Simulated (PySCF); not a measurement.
# Mt¹⁰³⁺ (meitnerium, charge +103): Hartree-Fock from Schrödinger to Dirac-Coulomb-Breit

Occupied: 1s1/2, 2s1/2, 2p1/2. Hartree-Fock calculated with PySCF 2.14 in an uncontracted even-tempered set (15 s from 40 bohr⁻², ratio 2.7; 14 p from 48 bohr⁻², ratio 2.7), Gaussian nucleus throughout. NR is non-relativistic, sf-X2C the spin-free one-electron X2C Hamiltonian, X2C adds the bare one-electron spin-orbit term, X2C-SNSO screens it by Boettger's factors, DC is four-component Dirac-Coulomb, and the Gaunt and Breit terms are added at first order (total energies over the DC spinors, levels after relaxing the spinors in that mean field). QED terms are absent. Levels marked empty are virtual spinors of this ion.

```csv
Hamiltonian,E (hartree)
X2C,-21947.4423
X2C-SNSO,-21931.1435
DC,-21957.3990
DC+Gaunt,-21915.6982
DC+Breit,-21917.5754
```

```json
{"level (eV)": "1s1/2", "X2C": "-193316.1", "X2C-SNSO": "-193329.0", "DC": "-193648.4", "DC+Gaunt": "-192836.7", "DC+Breit": "-192861.2"}
{"level (eV)": "2s1/2", "X2C": "-49188.1", "X2C-SNSO": "-49191.8", "DC": "-49251.2", "DC+Gaunt": "-49152.0", "DC+Breit": "-49161.3"}
{"level (eV)": "2p1/2", "X2C": "-48877.3", "X2C-SNSO": "-48658.0", "DC": "-48753.5", "DC+Gaunt": "-48554.4", "DC+Breit": "-48570.1"}
{"level (eV)": "2p3/2 (empty)", "X2C": "-38297.7", "X2C-SNSO": "-38335.7", "DC": "-38350.1", "DC+Gaunt": "-38279.3", "DC+Breit": "-38295.9"}
{"level (eV)": "3s1/2 (empty)", "X2C": "-20119.2", "X2C-SNSO": "-20120.0", "DC": "-20135.4", "DC+Gaunt": "-20108.6", "DC+Breit": "-20112.5"}
```

**Question.** How large are the two-electron picture-change error of X2C and the Breit correction in the total energy?

**Answer.** X2C-1e lies 9.9567 hartree above Dirac-Coulomb; Gaunt adds 41.7008 and the full Breit term 39.8236 hartree.

Weight of the small component: 1s1/2 0.193, 2s1/2 0.0489, 2p1/2 0.0491, 2p3/2 0.0385, 3s1/2 0.0199.

Koopmans' value for the highest occupied level at DC+Breit: 48570.1 eV, against an ionisation energy of 48500 ± 500 eV (theoretical estimate listed by NIST; NIST Atomic Spectra Database, ionization energies); the former lacks relaxation, correlation, QED and recoil.

The whole ladder took 100 s of wall time on 1 thread of Intel(R) Xeon(R) Platinum 8375C CPU @ 2.90GHz (shared host), launched as `OMP_NUM_THREADS=1 python relrun2.py TASK.json OUT` (a driver that calls PySCF for each Hamiltonian).
